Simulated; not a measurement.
Computed with an electronic-structure code on PBE0-D4/def2-TZVP structures; ΔE is electronic, products minus reactants. CBS: MP2 limit from def2 TZ/QZ plus the TZ coupled-cluster correction, frozen cores. For Ge outer-core shells are correlated without core-valence functions, which leaves a few kJ/mol of doubt a bond. Scalar relativity is left out up to krypton. Each species was taken in one conformer, which may not be the lowest.

`[SiH3][S][GeH3]` + `COCCO` → `CO[SiH2][S][GeH3]` + `CCO`  (formal exchange of groups at the Si–H bond)

```
            species  CCSD/def2-TZVPP energy (Eh)
  `[SiH3][S][GeH3]`                  -2766.00604
            `COCCO`                   -269.11480
`CO[SiH2][S][GeH3]`                  -2880.40292
              `CCO`                   -154.77807
```

Task: Work out ΔE.

Result: ΔE = (-2880.40292) + (-154.77807) − (-2766.00604) − (-269.11480) = -0.06015 Eh = -157.9 kJ/mol. CCSD(T)/CBS gives -160.9 kJ/mol.

Largest T1 diagnostic among the species: 0.011.

From PBE to PBE0 (25 % exact exchange), in def2-TZVPP and without D4, ΔE moves by −4.1 kJ/mol. The D4 term adds −4.0 kJ/mol with B3LYP and −2.3 kJ/mol with PBE0; it sums over pairs of atoms, weighted by their polarisabilities, and B3LYP, whose exchange is more repulsive, gets the larger term.

B3LYP here is the variant with VWN-RPA as its local correlation; programs differ in this.

Wall-clock times of runs on species here (9 to 13 atoms): PBE0-D4/def2-TZVPP single point (4 runs), 2.2 to 4.1 s each on 2 threads, plus one NVIDIA H100 GPU for one of the runs; PBE0-D4/def2-TZVP vibrational analysis (2 runs), 63 s to 2.2 min each on 2 threads. The processor was AMD EPYC 7R13 (where recorded). Some hosts and some GPUs were shared with other jobs. The program was a development build.
